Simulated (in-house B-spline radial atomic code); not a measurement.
Inner levels of moscovium as electrons are removed. A shift is the extra binding of the orbital against the neutral atom ([Rn] 5f14 6d10 7s2 7p1/2(2) 7p3/2(1)). The density at the nucleus is averaged over the nuclear charge. Computed with a B-spline radial code for spherical atoms: Dirac-Hartree-Fock, jj configuration that fills j = l - 1/2 first, finite nuclei.

For ions that NIST doesn't list, the configuration is carried over from the isoelectronic series.

A number in brackets counts the electrons of a j subshell.

```tsv
ion	configuration	shift of 3s1/2 (eV)	shift of 4d3/2 (eV)	shift of 3p3/2 (eV)	radius of 3s1/2 (bohr)	radius of 4d3/2 (bohr)	radius of 3p3/2 (bohr)	Σ<r²> (bohr²)	change of density at nucleus (bohr⁻³)
Mc53+	[Kr] 4d10 4f14 5s2	2190.41	2060.98	2173.95	0.1014	0.242	0.11793	2.6767	-15888.5
Mc54+	[Kr] 4d10 4f14 5s1	2264.55	2128.98	2248.17	0.10139	0.24156	0.1179	2.489	-95637.1
Mc55+	[Kr] 4d10 4f14	2339.22	2197.39	2322.92	0.10139	0.24113	0.11786	2.3038	-176942
Mc56+	[Kr] 4d10 4f5/2(6) 4f7/2(7)	2451.37	2290.68	2432.86	0.10137	0.24	0.1178	2.2203	-173218
Mc57+	[Kr] 4d10 4f5/2(6) 4f7/2(6)	2564.85	2384.83	2544.06	0.10134	0.23887	0.11773	2.1389	-169394
Mc58+	[Kr] 4d10 4f5/2(6) 4f7/2(5)	2679.68	2479.82	2656.51	0.10132	0.23775	0.11766	2.0595	-165470
Mc59+	[Kr] 4d10 4f5/2(6) 4f7/2(4)	2795.83	2575.67	2770.18	0.10129	0.23664	0.11759	1.9821	-161449
Mc60+	[Kr] 4d10 4f5/2(6) 4f7/2(3)	2913.31	2672.37	2885.1	0.10127	0.23553	0.11751	1.9066	-157327
Mc61+	[Kr] 4d10 4f5/2(6) 4f7/2(2)	3032.1	2769.91	3001.23	0.10124	0.23442	0.11744	1.8329	-153105
Mc62+	[Kr] 4d10 4f5/2(6) 4f7/2(1)	3152.21	2868.28	3118.58	0.10121	0.23332	0.11736	1.7609	-148783
Mc63+	[Kr] 4d10 4f5/2(6)	3273.63	2967.5	3237.15	0.10118	0.23223	0.11728	1.6907	-144363
Mc64+	[Kr] 4d10 4f5/2(5)	3398.64	3063.44	3360.32	0.10114	0.2312	0.11719	1.6238	-139518
Mc65+	[Kr] 4d10 4f5/2(4)	3524.98	3160.21	3484.75	0.10111	0.23018	0.11711	1.5585	-134570
```

Time and hardware: 14 timed runs behind this took 0.43 to 1.8 s of wall time each (median 0.79 s), on one thread (processor not recorded).
